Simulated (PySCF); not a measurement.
## How methods differ on the ionisation energy of Hs⁹⁷⁺

Hs⁹⁷⁺ [Ne] 3s1 (2S) → Hs⁹⁸⁺ [Ne] (1S), as a difference of total energies. Computed with PySCF 2.14 in an uncontracted even-tempered set (16 s from 42 bohr⁻², ratio 2.5; 10 p from 55 bohr⁻², ratio 2.5; 4 d from 200 bohr⁻², ratio 2.7; 4 f from 290 bohr⁻², ratio 2.7), with the non-relativistic Hamiltonian (point nucleus). Correlated levels: outer shells: 1s2 frozen; virtual orbitals above 40 to 60 times the deepest correlated orbital energy dropped. The calculations carry no spin-orbit coupling.

| method | ionisation energy (eV) |
| --- | --- |
| UHF | 15148.2 |
| MP2 (outer shells) | 15148.9 |
| SCS-MP2 (outer shells) | 15148.8 |
| CCSD (outer shells) | 15148.9 |
| CCSD(T) (outer shells) | 15148.9 |

The gap to the reference is mostly relativistic.

For comparison: 18400 ± 400 eV (theoretical estimate listed by NIST; NIST Atomic Spectra Database, ionization energies).
